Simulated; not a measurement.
Values are calculated unless marked as measured or tabulated.
Minus the highest occupied eigenvalue as an estimate of the ionisation energy, Eu20+ to Eu39+. The LB94 potential has the -1/r tail that LDA and GGA lack but no energy functional. Code: a radial shooting solver on a logarithmic mesh with Libxc functionals. Model: Dirac Kohn-Sham, LB94 model potential, spin-unpolarised, spherical densities, finite nucleus; open shells fill j = l - 1/2 first; Fermi nuclear charge, rms radius 5.1115 fm.

species      configuration   HOMO  -e(HOMO) (eV)  <r> (bohr)  IE, NIST (eV)       kind
Eu20+             [Kr] 4d7  4d5/2         629.27       0.586            630     theory
Eu21+             [Kr] 4d6  4d5/2         667.92       0.579            667     theory
Eu22+             [Kr] 4d5  4d5/2         707.25       0.572            709     theory
Eu23+             [Kr] 4d4  4d3/2         754.66       0.559            755     theory
Eu24+             [Kr] 4d3  4d3/2         795.72       0.553            795     theory
Eu25+             [Kr] 4d2  4d3/2         837.44       0.547            838     theory
Eu26+             [Kr] 4d1  4d3/2         879.84       0.541            879     theory
Eu27+                 [Kr]  4p3/2         1038.6       0.538           1037     theory
Eu28+    [Ar] 3d10 4s2 4p5  4p3/2         1082.0       0.534           1078     theory
Eu29+    [Ar] 3d10 4s2 4p4  4p3/2         1125.9       0.529           1124     theory
Eu30+    [Ar] 3d10 4s2 4p3  4p3/2         1170.3       0.525           1167     theory
Eu31+    [Ar] 3d10 4s2 4p2  4p1/2         1257.8       0.502           1249     theory
Eu32+    [Ar] 3d10 4s2 4p1  4p1/2         1304.8       0.498           1296     theory
Eu33+        [Ar] 3d10 4s2  4s1/2         1422.2       0.495           1406     theory
Eu34+        [Ar] 3d10 4s1  4s1/2         1470.6       0.491         1456.1  semi-emp.
Eu35+            [Ar] 3d10  3d5/2         2479.4       0.221           2495     theory
Eu36+             [Ar] 3d9  3d5/2         2581.7       0.218           2591     theory
Eu37+             [Ar] 3d8  3d5/2         2685.7       0.216           2697     theory
Eu38+             [Ar] 3d7  3d5/2         2791.1       0.214           2807     theory
Eu39+             [Ar] 3d6  3d5/2         2898.1       0.212           2914     theory

Reference values: NIST Atomic Spectra Database (exp. = measured, semi-emp. = semi-empirical, theory = theoretical value adopted there). Spin polarisation and multiplet splitting are left out.

Beside tabulated values, note that spin-unpolarised runs miss the spin-polarisation part of the exchange energy of open shells.

Time and hardware: 20 timed runs behind this needed 0.07 to 0.12 s of wall time each (median 0.09 s), on one thread (processor not recorded).
